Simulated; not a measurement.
A set of 12 reactions (substitution), with CCSD(T)/CBS values in kJ/mol:

```tsv
reaction	ΔE
`[SiH3]CCBr` + `[AsH3]` → `[SiH3]CC[AsH2]` + HBr	-16.4
`F/C=C(\F)Br` + H–F → `FC=C(F)F` + HBr	16.4
`FC1C=N1` + CH₃NH₂ → `CNC1C=N1` + H–F	-29.2
`BC([SiH3])[SiH2]F` + CH₃OH → `BC([SiH3])OC` + `F[SiH3]`	128.7
`[CH3][Al]([NH2])[OH]` + `C[NH][Al]([OH])[OH]` → `C[N](C)[Al]([OH])[OH]` + `[NH2][AlH][OH]`	73.8
`CC(Cl)Cl` + HBr → `ClC(Cl)Br` + CH₄	45.9
`C=C=CN` + H₂S → `C=C=CS` + NH₃	-17.7
`C=C/C(F)=C\F` + `O[Si](O)(O)S` → `C=CS[Si](O)(O)O` + `F/C=C/F`	46.7
`OC1C=C1` + HCl → `ClC1C=C1` + H₂O	-25.0
`[CH3][Sn]([CH3])([CH3])[CH3]` + `N=C(O)CO` → `COCC(=N)O` + `[CH3][SnH]([CH3])[CH3]`	65.9
`F/C=C(\F)Br` + HCl → `F/C=C(\F)Cl` + HBr	3.3
`FCOCF` + NH₃ → `NCOCF` + H–F	-11.4
```

Calculated with an electronic-structure code (gas phase, PBE0-D4/def2-TZVP geometries, no zero-point term in ΔE). CCSD(T)/CBS is the MP2 limit (def2-TZVPP, def2-QZVPP) plus CCSD(T) − MP2 in def2-TZVPP, frozen cores. This one scheme is used for every species. Double bonds are as drawn, so ΔE can hold a change between cis and trans. Functionals use def2-TZVPP. B3LYP here is the variant with VWN-RPA as its local correlation; programs differ in this. Elements past krypton have def2 core potentials. For As, Br, Sn outer-core shells are correlated without core-valence functions, which leaves a few kJ/mol of doubt a bond. Scalar relativity is left out up to krypton. One conformer a species, not always the lowest.

Q: Give the mean, mean absolute and largest difference (level minus CCSD(T)/CBS, kJ/mol) for: PBE-D4, PBE0-D4, B3LYP-D4, ωB97X-V, B2PLYP, r2SCAN, HF/def2-TZVPP, MP2/def2-TZVPP, SCS-MP2/def2-TZVPP, CCSD/def2-TZVPP, CCSD(T)/def2-TZVPP, MP2/def2-QZVPP, SCS-MP2/def2-QZVPP, HF/CBS(def2). (Estimate.)

A: Computed: 
| level | mean | mean absolute | largest |
| --- | --- | --- | --- |
| PBE-D4 | -2.8 | 6.3 | -19.7 |
| PBE0-D4 | -1.1 | 4.6 | -11.1 |
| B3LYP-D4 | -1.5 | 6.7 | -13.7 |
| ωB97X-V | -0.2 | 7.6 | -16.6 |
| B2PLYP | 0.2 | 5.7 | 11.0 |
| r2SCAN | 0.0 | 7.2 | -15.5 |
| HF/def2-TZVPP | 3.6 | 14.3 | -33.9 |
| MP2/def2-TZVPP | -0.5 | 3.1 | -7.1 |
| SCS-MP2/def2-TZVPP | -0.3 | 1.9 | -5.2 |
| CCSD/def2-TZVPP | 1.0 | 4.7 | -10.3 |
| CCSD(T)/def2-TZVPP | 0.0 | 3.4 | -6.2 |
| MP2/def2-QZVPP | -0.5 | 4.6 | 9.8 |
| SCS-MP2/def2-QZVPP | -0.2 | 1.4 | -2.7 |
| HF/CBS(def2) | 3.6 | 14.2 | -33.5 |

The largest T1 diagnostic in the set is 0.013, for `BC([SiH3])OC` (customary mark 0.02).

CCSD(T)/CBS is a level of theory with its own doubt, and the functionals carry their triple-zeta basis error, so these figures describe this set and don't rank the functionals.

Wall times of runs on species here (2 to 17 atoms): PBE-D4/def2-TZVPP single point (40 runs), 0.2 to 4.7 s each on 2 to 4 threads, plus one NVIDIA H100 GPU for 2 of the runs; wB97X-V/def2-TZVPP single point (40 runs), 0.4 to 15 s each on 2 to 4 threads, plus one NVIDIA H100 GPU for 2 of the runs; MP2/def2-QZVPP single point (29 runs), 4.3 to 43 s each on 2 to 4 threads, plus one NVIDIA H100 GPU for 2 of the runs; PBE0-D4/def2-TZVP vibrational analysis (31 runs), 0.8 s to 4 min each on 2 to 4 threads. They ran on various AMD EPYC, Arm Neoverse and Intel Xeon processors (where recorded). Some hosts and some GPUs were shared with other jobs. The program was a development build.
